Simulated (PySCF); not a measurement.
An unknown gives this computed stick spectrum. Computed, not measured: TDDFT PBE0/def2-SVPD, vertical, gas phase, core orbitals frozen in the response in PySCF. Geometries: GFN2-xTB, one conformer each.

| state | E (eV) | λ (nm) | f |
| --- | --- | --- | --- |
| S1 | 5.38 | 230.4 | 0.0045 |
| S2 | 6.67 | 185.9 | 0.121 |
| S3 | 6.97 | 177.8 | 0.063 |
| S4 | 7.38 | 167.9 | 0.114 |
| S5 | 7.46 | 166.3 | 0.0049 |
| S6 | 7.57 | 163.7 | 0.024 |
| S7 | 7.70 | 161.1 | 0.011 |
| S8 | 7.84 | 158.1 | 0.0050 |

Triplets computed (Tamm–Dancoff): 4.82, 5.28, 6.74 eV.

Orbital energies (eV): HOMO-3 -10.00, HOMO-2 -9.73, HOMO-1 -7.64, HOMO -7.23, LUMO 0.16, LUMO+1 0.76, LUMO+2 1.17.

Question: Which candidate is it? All have the formula C5H9NO.
A. `C1/C(=N\[H])[C@@H]([C@@H]1C)O`
B. `CC(=O)N1C[C@@H]1C`
C. `C=CC(=O)N(C)C`
D. `CC(=O)N=C(C)C`

Answer: B. Its S1, at 5.38 eV, is the highest among the candidates; the nearest of the others has S1 at 5.04 eV. S1 is HOMO→LUMO (67%), HOMO-1→LUMO (16%), HOMO→LUMO+1 (11%). Löwdin shares by element: HOMO oxygen 53%, nitrogen 21%, carbon 15% or more; LUMO carbon 32% or more, oxygen 20%, nitrogen 9% (atoms not listed hold the other 40%). At the same level the other candidates give, for their lowest levels:
- `CC(=O)N=C(C)C`: 4.72 eV (f 0.003); 5.27 eV (f 0.004); 5.98 eV (f 0.024); 6.51 eV (f 0.020); 6.96 eV (f 0.128); T1 4.21 eV; HOMO -7.08, LUMO -0.60 eV
- `C=CC(=O)N(C)C`: 4.61 eV (f 0.005); 5.12 eV (f 0.074); 6.36 eV (f 0.026); 6.64 eV (f 0.356); 6.77 eV (f 0.030); T1 3.84 eV; HOMO -6.98, LUMO -0.95 eV
- `[H]/N=C1\C[C@@H](C)[C@H]1O`: 5.04 eV (f 0.002); 6.00 eV (f 0.023); 6.90 eV (f 0.033); 7.10 eV (f 0.006); 7.31 eV (f 0.004); T1 4.31 eV; HOMO -7.42, LUMO -0.50 eV

The values belong to the conformer `[CH3:1][C:2](=[O:3])[N:4]1[CH2:5][C@@H:6]1[CH3:7]`: C1–C2–N4–C5 -145°.

Time and hardware: 4 timed runs behind this (TDDFT PBE0/def2-SVPD; inputs of 16 atoms) needed 29 to 70 s of wall time each, on one thread of Arm Neoverse N1 or Arm Neoverse V2 (where recorded). Some hosts were shared with other jobs.
